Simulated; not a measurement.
Fm5+, 95 electrons, occupied as [Rn] 5f9.

Method: Dirac Kohn-Sham, PBE, spin-unpolarised, spherical densities, finite nucleus; open shells are shared between the two j in proportion to 2j + 1; Fermi nuclear charge, rms radius 5.89 fm (estimated from 0.836 A^(1/3) + 0.57 fm); computed with a radial shooting solver on a logarithmic mesh with Libxc functionals.

Energy parts (eV):
total: -949015.75
kinetic: 1221444.92
electron-nucleus: -2498640.45
Hartree: 343372.74
exchange-correlation: -15192.96

Orbitals (lengths in bohr, moments of r in powers of bohr):
| orbital | occ. | eigenvalue (eV) | <r^4> |
|---|---|---|---|
| 1s1/2 | 2 | -142204.7 | 1.242e-07 |
| 2s1/2 | 2 | -27494.33 | 0.00001609 |
| 2p1/2 | 2 | -26634.19 | 8.905e-06 |
| 2p3/2 | 4 | -20788.26 | 0.00001968 |
| 3s1/2 | 2 | -7170.360 | 0.0005712 |
| 3p1/2 | 2 | -6767.291 | 0.0004749 |
| 3p3/2 | 4 | -5391.187 | 0.0008437 |
| 3d3/2 | 4 | -4755.662 | 0.0005221 |
| 3d5/2 | 6 | -4491.251 | 0.0006114 |
| 4s1/2 | 2 | -1961.365 | 0.01112 |
| 4p1/2 | 2 | -1773.016 | 0.01105 |
| 4p3/2 | 4 | -1399.385 | 0.01837 |
| 4d3/2 | 4 | -1101.682 | 0.01835 |
| 4d5/2 | 6 | -1035.336 | 0.02097 |
| 4f5/2 | 6 | -643.1406 | 0.01950 |
| 4f7/2 | 8 | -624.7070 | 0.02077 |
| 5s1/2 | 2 | -502.2321 | 0.1803 |
| 5p1/2 | 2 | -424.1503 | 0.2072 |
| 5p3/2 | 4 | -326.9891 | 0.3467 |
| 5d3/2 | 4 | -212.2075 | 0.5227 |
| 5d5/2 | 6 | -197.6757 | 0.6050 |
| 5f5/2 | 3.85714 | -70.3398 | 2.329 |
| 5f7/2 | 5.14286 | -68.0155 | 2.559 |
| 6s1/2 | 2 | -121.3558 | 3.730 |
| 6p1/2 | 2 | -96.5374 | 5.376 |
| 6p3/2 | 4 | -78.6104 | 9.532 |

The highest occupied level is 5f7/2 at -68.016 eV. Summed over all electrons, <r^2> = 41.47 bohr^2, which gives a Langevin (diamagnetic) susceptibility term of -32.8 x 10^-6 cm^3/mol. The electron density at the nucleus is 1.218e+07 e/bohr^3. For comparison, the ionisation energy in NIST's Atomic Spectra Database is 74 eV (theoretical). In exact Kohn-Sham theory the highest level is minus the ionisation energy, but local and semilocal functionals leave it too shallow, through self-interaction and a potential that decays too fast; potentials with the right tail come closer.

Beside tabulated values, note that spin-unpolarised runs miss the spin-polarisation part of the exchange energy of open shells.

Run time: the run behind this took 0.21 s of wall time on one thread (processor not recorded).
